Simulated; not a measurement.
Question: Species: Po33+. Configuration: [Kr] 4d10 4f5 (the NIST ground configuration). Method: scalar-relativistic Kohn-Sham, SCAN, spin-polarised, spherical densities, finite nucleus; open shells are filled with parallel spins first (spin-orbit coupling, left out, can overturn this in heavy ions); meta-GGA in the generalised Kohn-Sham scheme; Fermi nuclear charge, rms radius 5.5628 fm; computed with a radial shooting solver on a logarithmic mesh with Libxc functionals. Some entries of the table are withheld. Estimate them.

orbital,occ.,eigenvalue (hartree),<r^2> (bohr^2),r(max) (bohr)
1s down,1,-3473.762,0.0003356,0.009479
1s up,1,-3473.761,0.0003356,0.009479
2s up,1,-664.4301,0.005071,0.05521
2s down,1,-664.4125,0.005071,0.05521
2p up,3,-573.2773,0.004359,0.04622
2p down,3,-573.2630,0.004358,0.04622
3s up,1,-195.1126,0.03234,0.1555
3s down,1,-194.8283,0.03226,0.1554
3p up,3,-168.9862,0.03365,0.1561
3p down,3,-168.6787,0.03356,0.1560
3d up,5,-143.1809,0.02789,0.1275
3d down,5,-142.9296,0.02779,0.1274
4s up,1,-76.20073,0.1419,0.3422
4s down,1,-75.74878,0.1425,0.3424
4p up,3,(1),0.1576,(2)
4p down,3,(3),0.1583,(4)
4d up,5,-57.08379,0.1645,0.3580
4d down,5,-56.64116,0.1655,0.3585
4f up,5,-46.70495,0.1492,0.3051

Answer: 
(1) 4p up eigenvalue (hartree): -67.11379
(2) 4p up r(max) (bohr): 0.3587
(3) 4p down eigenvalue (hartree): -66.68587
(4) 4p down r(max) (bohr): 0.3589

Time and hardware: the run behind this took 0.21 s of wall time on one thread (processor not recorded).
